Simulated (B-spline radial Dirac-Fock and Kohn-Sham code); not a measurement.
**Compton profile of Rn⁸³⁺**

System: radon as Rn⁸³⁺, configuration [He] 2s1.

Input of the calculation (task.json; shells as n, l, electrons):

```json
{"items": [{
  "Z": 86,
  "q": 83,
  "cfg": [[1, 0, 2], [2, 0, 1]],
  "A": 222,
  "rrms": 5.6915,
  "do": ["scatter"],
  "s": [0.0, 0.05, 0.1, 0.15, 0.2, 0.25, 0.3, 0.35, 0.4, 0.45, 0.5, 0.6, 0.7, 0.8, 0.9, 1.0, 1.1, 1.2, 1.4, 1.6, 1.8, 2.0, 2.5, 3.0, 3.5, 4.0, 5.0, 6.0],
  "pz": [0, 0.1, 0.2, 0.3, 0.4, 0.5, 0.6, 0.8, 1.0, 1.2, 1.4, 1.6, 1.8, 2.0, 2.5, 3.0, 4.0, 5.0, 7.0, 10.0, 15.0, 20.0, 30.0, 40.0, 60.0, 100.0],
  "hv_scatter": [1000, 8047.8, 17479.3, 20000, 50000, 200000, 500000, 1000000]
}]}
```

Command: `python xray_run.py task.json out`

Level of theory: the impulse approximation on Dirac-Fock orbitals of the configuration average with a finite nucleus; a radial B-spline solver. pz is in atomic units of momentum; subshell profiles are per electron, for a selection of subshells; open shells are spread over both j values by their weights.

| pz | J total | J 1s1/2 | J 2s1/2 |
| --- | --- | --- | --- |
| 0 | 0.04417 | 0.00819 | 0.0278 |
| 1 | 0.04407 | 0.00818 | 0.0277 |
| 1.2 | 0.04403 | 0.00818 | 0.0277 |
| 1.4 | 0.04398 | 0.00818 | 0.0276 |
| 1.6 | 0.04392 | 0.00818 | 0.0276 |
| 1.8 | 0.04386 | 0.00818 | 0.0275 |
| 2 | 0.04379 | 0.00817 | 0.0274 |
| 2.5 | 0.04358 | 0.00817 | 0.0272 |
| 3 | 0.04332 | 0.00816 | 0.0270 |
| 4 | 0.04268 | 0.00814 | 0.0264 |
| 5 | 0.04188 | 0.00812 | 0.0256 |
| 7 | 0.03987 | 0.00806 | 0.0238 |
| 10 | 0.03607 | 0.00793 | 0.0202 |
| 15 | 0.02899 | 0.00762 | 0.0137 |
| 20 | 0.02265 | 0.00722 | 0.00821 |
| 30 | 0.01476 | 0.00624 | 0.00228 |
| 40 | 0.01119 | 0.00516 | 0.000873 |
| 60 | 0.007204 | 0.00324 | 0.000728 |
| 100 | 0.002605 | 0.00115 | 0.000310 |

J(0) = 0.04417. The 2s1/2 subshell gives the largest part, 63 %.

Mean momentum ⟨p⟩ by subshell (a.u.): 1s1/2 98.7, 2s1/2 37.1.
